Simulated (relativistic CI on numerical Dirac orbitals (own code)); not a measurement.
# Radial parameters of Lr51+

Calculated at this level of theory: Dirac-Coulomb-Breit CI, orbitals from a KLI potential per configuration, QED by a radiative potential, unscaled Slater integrals (own radial code, finite nucleus).

Slater integrals F^k, G^k are unscaled and averaged over j, outside the closed core [Ar] 3d10 4p6 4d10; ζ comes from projecting the Hamiltonian with its Breit term on Σ l·s of the shell.

- 4s²4f⁶: F^2(4f,4f) = 410370, F^4(4f,4f) = 269170, F^6(4f,4f) = 197410, ζ(4f) = 61415 cm⁻¹; <r>(4f) = 0.2593, <r^2>(4f) = 0.07635 (bohr units).
- 4s²4f⁵5s: F^2(4f,4f) = 412740, F^4(4f,4f) = 270820, F^6(4f,4f) = 198650, ζ(4f) = 62242, G^3(4f,5s) = 55105 cm⁻¹; <r>(4f) = 0.258, <r^2>(4f) = 0.07558, <r>(5s) = 0.4571, <r^2>(5s) = 0.2336 (bohr units).
- 4s²4f⁵5p: F^2(4f,4f) = 412950, F^4(4f,4f) = 270980, F^6(4f,4f) = 198770, ζ(4f) = 62332, F^2(4f,5p) = 167940, G^2(4f,5p) = 47336, G^4(4f,5p) = 46135, ζ(5p) = 1.0392e+06 cm⁻¹; <r>(4f) = 0.2579, <r^2>(4f) = 0.07552, <r>(5p) = 0.4887, <r^2>(5p) = 0.2685 (bohr units).

Averages of the first 5 configurations, taken without configuration mixing, which lowers the lowest level and can move excited configurations by several eV; other configurations of the list can lie among them:

| Configuration | Parity | States | Average energy above the lowest level (eV) |
| --- | --- | --- | --- |
| 4s²4f⁶ | even | 3003 | 107.2 |
| 4s²4f⁵5s | odd | 4004 | 611.2 |
| 4s²4f⁵5p | even | 12012 | 835.5 |
| 4s4f⁷ | odd | 6864 | 1627.3 |
| 4s²4f⁵6s | odd | 4004 | 1467.4 |

The run behind this took 1.1 s of wall time on one thread (processor not recorded).
